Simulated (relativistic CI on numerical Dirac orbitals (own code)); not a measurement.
What each ingredient does to the levels of Pa LXXII

Base calculation: Dirac-Coulomb-Breit CI, separate exchange-only KLI orbitals for each configuration, model QED, unscaled Slater integrals.

Configuration list (outside the closed core [Ne]): 3s2.3p6.3d2, 3s2.3p5.3d3, 3s.3p6.3d3, 3s2.3p6.3d.4s, 3s2.3p6.3d.4p, 3s2.3p6.3d.4d, 3s2.3p5.3d2.4s, 3s2.3p6.3d.4f, 3s2.3p5.3d2.4p, 3s2.3p5.3d2.4d, 3s2.3p6.4s2, 3s.3p6.3d2.4s, 3s2.3p6.4s.4p, 3p6.3d3.4p, 3s.3p6.3d2.4p, 3s2.3p6.3d.5s, 3s2.3p6.3d.5d, 3s2.3p6.3d.5g, 3p6.3d4, 3p5.3d5, 3p5.3d4.4s, 3p6.3d3.4s, 3p5.3d3.4s2, 3s2.3p6.4s.4d, 3s2.3p5.4s2.4d, 3s2.3p6.4p2, 3s2.3p5.4s.4p2, 3s.3p6.3d.4s2, 3s.3p6.4s2.4p, 3s.3p6.4s2.4d. Double excitations out of closed p, d and f shells are left out; levels of such configurations are missing from the list, as are those of other unlisted configurations, and high levels can miss mixing partners. These lack a partner that the ground configuration has and come out too high: 3s2.3p5.3d2.4p, 3s2.3p5.3d2.4d.

Variants: (1) valence Slater integrals scaled by 0.9; (2) Breit term removed; (3) non-relativistic limit. Shifts of the energy above 3s2.3p6.3d2 3F_2, in eV, for the lowest level and the first level of each name with at least 55 % of one term (blank where a level changes its place among those of its configuration and J or its character, or is not in the variant):

```tsv
Level	Base	Δ(1)	Δ(2)	Δ(3)
3s2.3p6.3d2 3F_2	0.000	0.000	0.000	0.000
3s2.3p6.3d2 3P_0	32.857	-2.987	-1.977	-14.651
3s2.3p6.3d2 3F_3	194.373	+0.461	+4.166	-194.373
3s2.3p6.3d2 1G_4	212.524	-1.452	+5.818	
3s2.3p6.3d2 3P_1	215.608	-1.417	+2.100	-197.402
3s2.3p6.3d2 3F_4	399.134	-0.143	+8.676	
3s2.3p6.3d2 1S_0	443.711	-4.255	+4.924	-380.954
3s2.3p5.3d3 3I°_7	757.557	+1.188	+16.013	-415.765
```

At this charge energies of transitions that change n are usually good to better than 1 %, and those within a shell (Δn = 0) to a few per cent.

Ionisation energy from the two ground configurations alone: base 8783.11 eV; Breit term removed 8792.55 eV. The NIST ASD value (theoretical) is 8780 eV.

LS names give the leading component of a level, which can be under half, so a name can repeat, a term be missing and a line seem to break the LS rules.

Run times: 4 timed runs behind this took 1.4 to 3.6 s of wall time each, on one thread of Intel Xeon Platinum 8375C (Ice Lake). The hosts were shared, so the times are rough.
